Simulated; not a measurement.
The numbers below are computed, except where a source is named.
Isoelectronic series with 1 electrons, each ion in its NIST ground configuration. Code: a radial shooting solver on a logarithmic mesh with Libxc functionals. Model: Dirac Kohn-Sham, PBEsol, spin-unpolarised, spherical densities, finite nucleus; Fermi nuclear charge, rms radius of each element as measured or else 0.836 A^(1/3) + 0.57 fm. Total energies (hartree) and mean radii <r> (bohr):

ion,configuration,E (hartree),1s1/2
H,1s1,-0.44990,1.652
Cl16+,1s1,-143.85700,0.08831
Mn24+,1s1,-313.35243,0.05957
As32+,1s1,-550.23700,0.04470
Nb40+,1s1,-857.18119,0.03556
In48+,1s1,-1237.85179,0.02933
La56+,1s1,-1697.1524,0.02478
Tb64+,1s1,-2241.5729,0.02128
Ta72+,1s1,-2879.6824,0.01848
Tl80+,1s1,-3623.0507,0.01617
Ac88+,1s1,-4487.2345,0.01420
Bk96+,1s1,-5494.0785,0.01249
Db104+,1s1,-6674.6258,0.01096

Estimate the row of F8+ (1s1).

Answer. E (hartree) -39.92121; 1s1/2 0.1683.

Run times: 14 timed runs behind this took 0.03 to 0.05 s of wall time each (median 0.03 s), on one thread (processor not recorded).
